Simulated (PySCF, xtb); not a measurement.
Al(F)(Me)2(OH2) (C2H8AlFO), SMILES O.[CH3][Al]([CH3])[F] (of its parts, which are bonded in the computed structure), neutral, multiplicity 1.

Harmonic wavenumbers (cm⁻¹) from GFN2-xTB (xtb) at its own minimum, in rising order: 64, 74, 91, 114, 128, 144, 166, 209, 226, 300, 315, 512, 524, 531, 600, 634, 680, 750, 1341, 1343, 1404, 1476, 1482, 1489, 1492, 2938, 2940, 2946, 2952, 2966, 2968, 3531, 3569.

### Question
What does B3LYP-D3(BJ)/def2-SVP in PySCF give at its own minimum? (An estimate is asked for; the answer gives what the named calculation found.)

### Answer
82, 99, 136, 142, 165, 206, 213, 256, 377, 509, 542, 597, 609, 635, 685, 701, 729, 834, 1222, 1225, 1428, 1433, 1436, 1441, 1603, 3002, 3010, 3082, 3085, 3090, 3098, 3705, 3832. Paired by order, the mean absolute difference is 93 cm⁻¹ and the zero-point energies are 58.5 and 61.8 kcal/mol.
